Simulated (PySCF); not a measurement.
Work out the structure from these simulated measurements.

Elements present: B, C and H. Monoisotopic mass: 116.0969 u.

- Rotational structure: rotational constants A, B, C: 3.951, 0.982, 0.841 GHz [PBE0-D3(BJ)/def2-SVP]
- UV, first state: lowest singlet excitation: 4.75 eV (261 nm, f = 0.018) [TDDFT CAM-B3LYP/def2-SVPD]
- Valence photoelectron: vertical ionisation energy: 9.38 eV [ΔSCF CAM-B3LYP/def2-SVPD]
- Triplet: lowest triplet excitation (Tamm–Dancoff): 3.63 eV [TDA CAM-B3LYP/def2-SVPD]
- 13C NMR: chemical shifts (computed TMS as zero) by class: 151.2 (1 C), 150.1 (2 C), 144.8 (1 C), 136.4 (2 C), 54.5 (1 C) ppm [GIAO CAM-B3LYP/pcSseg-1]
- UV, strongest line: among the 10 lowest singlet transitions: S10 at 6.95 eV (178 nm, f = 0.309) [TDDFT CAM-B3LYP/def2-SVPD]
- NMR, other nuclei: isotropic shieldings of nuclei other than C and H, by class: 9 (1 B), 21 (1 B) ppm [GIAO CAM-B3LYP/pcSseg-1]
- Dipole: 1.47 D [CAM-B3LYP/def2-SVPD]
- 1H NMR: chemical shifts (computed TMS as zero) by class: 8.19 (2 H), 7.73 (2 H), 7.66 (1 H), 7.57 (2 H), 7.31 (1 H), 3.93 (2 H) ppm [GIAO CAM-B3LYP/pcSseg-1]
- Polarisability: 110.7 au [CAM-B3LYP/def2-SVPD]

The electronic properties come from PySCF, for the isolated species, density fitting. Levels stand in brackets. Isolated species at its PBE0-D3(BJ)/def2-SVP geometry (one conformer only). NMR values are class means; diastereotopic atoms form classes of their own.

Problem. Which formula fits the mass and the elements?

Solution. C7H10B2 (calculated 116.0969). No other formula that holds each of these elements comes within 0.0003 u with a fitting electron parity and a possible valence count.

Problem. What is the compound? Reason from the data.

Solution. Numbering: `[BH2:1][CH2:2][BH:3][c:4]1[cH:5][cH:6][cH:7][cH:8][cH:9]1`. 7 carbons fall into 5 classes; from least to most shielded: substituted aromatic carbon [C4] (151.2 ppm), aromatic CH carbon [C5/C9] (150.1 ppm, 2 C, up to 6.7 ppm apart in this geometry), aromatic CH carbon [C7] (144.8 ppm), aromatic CH carbon [C6/C8] (136.4 ppm, 2 C), chain sp3 carbon bound to boron [C2] (54.5 ppm). Hydrogen classes from least to most shielded: 2 H on the ortho carbons, C5/C9 (8.19 ppm, a mean of values up to 0.6 ppm apart in this geometry), 2 H on a three-coordinate boron, B1 (7.73 ppm), 1 H on the para carbon, C7 (7.66 ppm), 2 H on the meta carbons, C6/C8 (7.57 ppm), 1 H on a three-coordinate boron, B3 (7.31 ppm), 2 H on an sp3 carbon bound to boron, C2 (3.93 ppm). The other shieldings belong to: 9 ppm, three-coordinate boron [B1]; 21 ppm, three-coordinate boron [B3]. S1 is mainly HOMO→LUMO (weight 0.81); the largest Löwdin shares of the orbital it empties are 0.21 on each of 2 atoms of one kind (aromatic CH carbon), 0.20 on an aromatic CH carbon and 0.19 on an aromatic CH carbon, of the orbital it fills 0.23 on a three-coordinate boron, 0.17 on a three-coordinate boron, 0.12 on the sp3 carbon bound to boron and 0.09 on the substituted aromatic carbon. The optimised geometry has point group C1 and is an asymmetric top. Structure: `BCBc1ccccc1`. Computed isomers that give other values at the same levels: `BC(B)c1ccccc1` (lowest singlet excitation: 4.28 eV (289 nm, f = 0.002)); `B1C=CB(C2CC2)C=C1` (rotational constant A: 3.617 GHz; this holds for the one conformer computed). The assignments are read from this structure; whether some other isomer fits the data as well wasn't checked.

Shape of the structure used: `[BH2:1][CH2:2][BH:3][c:4]1[cH:5][cH:6][cH:7][cH:8][cH:9]1`: B1–C2–B3–C4 -91°, C2–B3–C4–C5 4°.

Wall times with 19 atoms in the input: CAM-B3LYP/pcSseg-1 NMR shielding, 41 s; PBE0-D3(BJ)/def2-SVP geometry optimisation (2 runs), 2.1 to 2.3 min each; TDDFT CAM-B3LYP/def2-SVPD (2 runs), 5.8 to 8.1 min each. They ran on one thread of various Arm Neoverse and Intel Xeon processors. Each time covers all that its run computed. The hosts were shared, so the times are rough.
